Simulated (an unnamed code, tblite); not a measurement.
Cost and result up the ladder for Co2(CO)6(mu-MeCCtBu) (C₁₃H₁₂Co₂O₆) (33 atoms). The state is a singlet with charge 0. Geometry: r2SCAN-D4/def2-SVP.

```xyz
33

Co   -1.063   -0.010   -1.540
C    -0.649   -1.532   -2.378
O    -0.365   -2.505   -2.920
C    -1.577    1.183   -2.782
O    -1.932    1.973   -3.536
C    -2.622   -0.440   -0.861
O    -3.655   -0.730   -0.443
Co    1.287    0.551   -1.222
C     2.163   -1.001   -1.445
O     2.761   -1.976   -1.552
C     2.446    1.488   -0.293
O     3.187    2.122    0.318
C     1.382    1.405   -2.787
O     1.439    1.942   -3.802
C    -0.282    1.255   -0.269
C    -0.670    2.597    0.225
C    -0.024   -0.010    0.131
C     0.019   -0.866    1.370
C     1.330   -0.570    2.121
C    -0.048   -2.356    1.019
C    -1.170   -0.484    2.272
H    -1.661    2.553    0.708
H     0.053    2.959    0.976
H    -0.720    3.339   -0.586
H     1.349   -1.125    3.073
H     2.204   -0.874    1.527
H     1.426    0.504    2.350
H    -1.000   -2.601    0.523
H     0.030   -2.969    1.931
H     0.772   -2.644    0.344
H    -1.126    0.578    2.558
H    -1.150   -1.086    3.195
H    -2.133   -0.669    1.772
```

The unnamed code on 2 threads of AMD EPYC 7R13 on a shared host and a share (18 GiB) of an NVIDIA H100 80GB HBM3; xTB runs through tblite on one thread. Times are rough, summed over both states, and most runs start from the orbitals of an earlier one. No level here is sound enough to serve as a yardstick. The other state is a triplet.

The xTB rows come from tblite. Single mean-field runs in def2-TZVP are fitted with def2-universal-jkfit.

xTB has no spin-polarisation term.

```
                            level  functions  wall time
                         GFN2-xTB        106          -
                         GFN1-xTB        118          -
                 PBE-D4/def2-TZVP        751       35 s
r2SCAN-D4/def2-TZVP (with forces)        751       44 s
                PBE0-D4/def2-TZVP        751       49 s
```

(1) Estimate what each level gives for the vertical triplet (eV).

## Answers

(1) 
```
                            level  vertical triplet (eV)                                  remarks
                         GFN2-xTB                   1.90                                        –
                         GFN1-xTB                   2.19                                        –
                 PBE-D4/def2-TZVP                   2.08  restricted SCF unstable in HF (singlet)
r2SCAN-D4/def2-TZVP (with forces)                   1.85  restricted SCF unstable in HF (singlet)
                PBE0-D4/def2-TZVP                   1.36  restricted SCF unstable in HF (singlet)
```

Wall times with 33 atoms in the input: PBE-D4/def2-TZVP single point in the unnamed code (2 runs), 11 to 24 s each on one NVIDIA H100 GPU, with 2 threads; r2SCAN-D4/def2-TZVP single point in the unnamed code (2 runs), 17 to 27 s each on one NVIDIA H100 GPU, with 2 threads; PBE0-D4/def2-TZVP single point in the unnamed code (2 runs), 17 to 32 s each on one NVIDIA H100 GPU, with 2 threads. They ran on 2 threads of AMD EPYC 7R13, plus one NVIDIA H100 GPU. The machines and some GPUs were shared, and the unnamed code was a development build.
